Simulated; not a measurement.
Reactions of C₂HCl₃Sn, SMILES `C#[C][Sn]([Cl])([Cl])[Cl]`.

Gas-phase electronic energies from the program, PBE0-D4/def2-TZVP geometries. CCSD(T)/CBS is the MP2 limit (def2-TZVPP, def2-QZVPP) plus CCSD(T) − MP2 in def2-TZVPP, frozen cores. This one scheme is used for every species, atoms too. DFT in def2-TZVPP. Open shells (•) are unrestricted, without spin–orbit coupling. Spin–orbit coupling would lower the free atoms: a little for C, Cl; strongly for Sn. def2 core potentials past Kr. Bonds to I, Sn are less sure, by a few kJ/mol each and by 10 to 20 or more in all where they break to atoms, as the def2 sets lack core-valence functions. One conformer a species, not always the lowest.

```csv
reaction,LDA (SPW92) (eV),CCSD/CBS(def2) (eV),r2SCAN-D4 (eV),CCSD(T)/CBS(def2) (eV)
`C#[C][Sn]([Cl])([Cl])[Cl]` → 2 C• + 3 Cl• + H• + Sn•,30.03,25.31,25.96,26.05
`C#[C][Sn]([Cl])([Cl])[Cl]` + `[AlH3]` → `C#[C][AlH2]` + `[Cl][SnH]([Cl])[Cl]`,-0.71,-0.59,-0.69,-0.57
`C#[C][Sn]([Cl])([Cl])[Cl]` + NH₃ → `[NH2][Sn]([Cl])([Cl])[Cl]` + acetylene,-0.02,0.06,0.02,0.07
`C#[C][Sn]([Cl])([Cl])[Cl]` + HCl → tin tetrachloride + acetylene,-0.72,-0.69,-0.76,-0.68
`C#[C][Sn]([Cl])([Cl])[Cl]` + H₂ → `C#[C][SnH]([Cl])[Cl]` + HCl,0.51,0.61,0.67,0.66
`C#[C][Sn]([Cl])([Cl])[Cl]` + H₂S → `[SH][Sn]([Cl])([Cl])[Cl]` + acetylene,-0.61,-0.51,-0.59,-0.51
`C#[C][Sn]([Cl])([Cl])[Cl]` + tert-butylamine → `CC(C)(C)[NH][Sn]([Cl])([Cl])[Cl]` + acetylene,-0.13,-0.05,-0.07,-0.09
`C#[C][Sn]([Cl])([Cl])[Cl]` + HI → `[Cl][Sn]([Cl])([Cl])[I]` + acetylene,-1.00,-1.01,-1.02,-1.00
`C#[C][Sn]([Cl])([Cl])[Cl]` + `CO[SiH2]Cl` → `C#C[SiH](Cl)OC` + `[Cl][SnH]([Cl])[Cl]`,-0.50,-0.33,-0.44,-0.32
`C#[C][Sn]([Cl])([Cl])[Cl]` + H–F → `[F][Sn]([Cl])([Cl])[Cl]` + acetylene,-0.35,-0.29,-0.44,-0.27
```

Largest T1 diagnostic: 0.013, for `C#C`.

Wall-clock times of runs on species here (2 to 19 atoms): PBE0-D4/def2-TZVPP single point (21 runs), 0.05 to 14 s each on 2 to 6 threads, plus one NVIDIA H100 GPU for 2 of the runs; PBE0-D4/def2-TZVP vibrational analysis (19 runs), 0.15 s to 8.9 min each on 2 to 4 threads. They ran on various AMD EPYC and Arm Neoverse processors (where recorded). Some hosts and some GPUs were shared, so the times are rough. The program was a development build.
